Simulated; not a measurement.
Results of a calculation; reference values are marked as such.
Task: These are the eigenvalues of the occupied orbitals of an atom or ion with whole-number occupations (Ry). Level of theory: Dirac Kohn-Sham, PBE, spin-unpolarised, spherical densities, finite nucleus; Fermi nuclear charge, rms radius of each element as measured or else 0.836 A^(1/3) + 0.57 fm (a radial shooting solver on a logarithmic mesh with Libxc functionals).

| orbital | eigenvalue |
|---|---|
| 1s1/2 | -7431.149 |
| 2s1/2 | -1358.503 |
| 2p1/2 | -1308.420 |
| 2p3/2 | -1094.631 |
| 3s1/2 | -335.3314 |
| 3p1/2 | -312.4069 |
| 3p3/2 | -263.8982 |
| 3d3/2 | -226.5248 |
| 3d5/2 | -216.4148 |
| 4s1/2 | -81.39644 |
| 4p1/2 | -71.21539 |
| 4p3/2 | -58.94469 |
| 4d3/2 | -42.43191 |
| 4d5/2 | -40.14843 |
| 4f5/2 | -18.56402 |
| 4f7/2 | -18.00404 |
| 5s1/2 | -16.59547 |
| 5p1/2 | -12.85313 |
| 5p3/2 | -10.22533 |
| 5d3/2 | -4.81431 |
| 5d5/2 | -4.44948 |
| 6s1/2 | -2.46093 |
| 6p1/2 | -1.52776 |
| 6p3/2 | -1.18899 |

Which element is it, and in what charge state? The configuration may be excited. Open shells, if any, are shared by 2j + 1.

Result: Z = 87, francium, charge +1: Fr+ in [Rn]. The list shows which subshells hold electrons but not how many an open one holds; the 1s level, -3715.6 hartree, gives Z - s = 86.2 by -(Z - s)^2/2, which with screening and relativity narrows Z to a few neighbours, and the depths of the outer levels then fix element, charge and occupations together.

Timing: the run behind this took 0.2 s of wall time on one thread (processor not recorded).
